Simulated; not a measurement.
Species: the manganese ion Mn13+. Configuration: [Ne] 3s2. Calculated with a radial shooting solver on a logarithmic mesh with Libxc functionals: scalar-relativistic Kohn-Sham, SCAN, spin-polarised, spherical densities, finite nucleus; meta-GGA in the generalised Kohn-Sham scheme; Fermi nuclear charge, rms radius 3.7057 fm.

Unscreened Slater integrals over Kohn-Sham orbitals (hartree). They are taken over the spin-up orbitals.

| integral | value |
|---|---|
| F0(3s,3s) | 1.2430 |
| F0(3s,2p) | 1.6291 |
| G1(3s,2p) | 0.15750 |
| F0(3s,2s) | 1.6000 |
| G0(3s,2s) | 0.12534 |
| F0(2p,2p) | 3.7535 |
| F2(2p,2p) | 1.7719 |
| F0(2p,2s) | 3.4678 |
| G1(2p,2s) | 2.0047 |
| F0(2s,2s) | 3.2831 |

Timing: the calculation behind this took 0.14 s (wall time) on one thread (processor not recorded).
